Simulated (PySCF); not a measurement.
NICS in rings of unrelated molecules.

Definitions: NICS(0) = −σiso at the ring centroid; NICS(1) = −σiso and NICS(1)zz = −σzz at ±1 Å along the ring normal z. Level: GIAO PBE0/pcSseg-1 (PySCF, non-relativistic, gas phase) on the GFN2-xTB geometries, one conformer each. Atom numbers follow the mapped SMILES.

Problem. Order these rings by mean NICS(1)zz, lowest (most negative) first (ppm).
A. ring C2–C3–C4–O5–C6–C8 in `[F:1][c:2]1[cH:3][cH:4][o+:5][c:6]([F:7])[c:8]1[F:9]` (charge +1)
B. ring C3–C4–C5–C6–C9–C10 in `[H]/[N:1]=[CH:2]\[c:3]1[cH:4][cH:5][c:6]([CH2:7][OH:8])[cH:9][cH:10]1`
C. ring C2–C3–C4–C5 in `[CH2:1]=[C:2]1[CH:3]=[CH:4]/[C:5]1=[CH:6]/[NH:7][C:8]([CH3:9])=[O:10]`
D. ring C4–C5–C6–C7–S8 in `[F:1][CH2:2][CH2:3][c:4]1[cH:5][cH:6][cH:7][s:8]1`
E. ring C3–P4–C5–C6–P8 in `[CH2:1]=[CH:2][c:3]1[p:4][cH:5][c:6]([CH3:7])[p-:8]1` (charge -1)
F. ring C3–C4–C5–P6–C11 in `[CH2:1]=[CH:2][C:3]1=[CH:4][CH2:5][P:6]([C:7]([F:8])([F:9])[F:10])[CH2:11]1`
G. ring P4–C5–C6–C7–C8 in `[CH:1]#[C:2][CH2:3][PH+:4]1[CH2:5][CH:6]=[CH:7][CH2:8]1` (charge +1)

Solution. B (-27.3), D (-25.7), E (-22.8), A (-19.9), F (-5.7), G (-3.6), C (5.8).

```csv
SMILES,ring,NICS(0),NICS(1),NICS(1)zz,HOMA,rms pucker (Å),ring atoms with four or more neighbours
[H]/N=C\c1ccc(CO)cc1,6-membered carbocycle; formal bonds all aromatic,-8.1,-11.2,-27.3,0.99,0.00,0
FCCc1cccs1,5-membered ring with S; formal bonds all aromatic,-12.1,-10.9,-25.7,0.77,0.00,0
C=Cc1pcc(C)[p-]1,5-membered ring with 2 P; formal bonds all aromatic,-8.8,-9.5,-22.8,0.73,0.00,0
Fc1cc[o+]c(F)c1F,6-membered ring with O; formal bonds all aromatic,-9.4,-9.1,-19.9,0.83,0.00,0
C=CC1=CCP(C(F)(F)F)C1,"5-membered ring with P; formal bonds 1 double, 4 single",-2.7,-3.2,-5.7,–,0.07,2
C#CC[PH+]1CC=CC1,"5-membered ring with P; formal bonds 1 double, 4 single",-3.6,-3.9,-3.6,–,0.07,3
C=C1C=C/C1=C/NC(C)=O,"4-membered carbocycle; formal bonds 1 double, 3 single",4.9,-1.5,5.8,-0.73,0.00,0
```

NICS(0) gives another order. The isotropic NICS(1) gives another order. Over the 5 rings with a HOMA value its correlation coefficient with NICS(1)zz is -0.98. HOMA uses Krygowski's 1993 parameters; it is left out where a ring has a four-coordinate atom, a triple bond, no multiple bond or a kind of bond without parameters. NICS(1) and NICS(1)zz are means over the two faces.

Cost: 7 timed runs behind this (PBE0/pcSseg-1 NMR shielding; inputs of 11 to 19 atoms) took 25 s to 3.1 min of wall time each (median 37 s), on one thread of Arm Neoverse V1 or Intel Xeon Platinum 8259CL (where recorded). Some hosts were shared, so the times are rough.
